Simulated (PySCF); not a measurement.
Input for PySCF:
```python
from pyscf import gto, scf

mol = gto.Mole()
mol.atom = '''
    Se    0.00000000    0.00000000    0.00000000
'''
mol.basis = 'cc-pvdz'
mol.spin = 2
mol.verbose = 4
mol.build()

mf = scf.UHF(mol)
mf.kernel()
```

Q: What is the computed number of basis functions (HF/cc-pVDZ (PySCF))?

A: 27

Q: Give the HOMO energy at the level HF/cc-pVDZ.

A: -9.30 eV

Q: What is the computed <S^2> (HF/cc-pVDZ)?

A: 2.006

These values belong to the state on which the SCF converged, which isn't shown to be the lowest.
